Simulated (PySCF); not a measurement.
C₂H₄BrCl, SMILES C[C@@H](Cl)Br. Atoms are numbered in the order given.

```xyz
8

C     -1.6595    -1.0254     0.2883
C     -0.2136    -0.6504     0.4791
Cl     0.8499    -1.6933    -0.4905
Br     0.0781     1.2274     0.0424
H     -1.9551    -0.8981    -0.7622
H     -1.8041    -2.0788     0.5721
H     -2.3000    -0.3923     0.9190
H      0.1147    -0.7494     1.5201
```
Charge 0, spin multiplicity 1.

Coordinates come from a PBE0-D3(BJ)/def2-SVP optimisation.

Method: PBE/def2-TZVP (PySCF).

Atomic charges (e):

```
atom    IAO      Löwdin  meta-Löwdin
----  -----  ----------  -----------
C1    -0.43  (withheld)        -0.35
C2    -0.14  (withheld)        -0.05
Cl3   -0.06        0.32        -0.08
Br4   -0.04        0.25        -0.08
H5     0.17        0.13         0.14
H6     0.16        0.13         0.13
H7     0.16        0.13         0.13
H8     0.18  (withheld)         0.15
```

Problem. Some entries are withheld; supply them. (An estimate is asked for; the answer gives what the named calculation found.)

Solution. 
- C1, Löwdin: -0.35
- C2, Löwdin: -0.75
- H8, Löwdin: 0.13

Computed Mayer and Wiberg (Löwdin basis) orders of the bonds:
```csv
bond,Mayer,Wiberg
C1–C2,1.02,1.37
C2–Cl3,1.11,1.65
C2–Br4,1.07,1.54
C1–H5,0.96,0.89
C1–H6,0.94,0.88
C1–H7,0.94,0.89
C2–H8,0.95,0.86
```
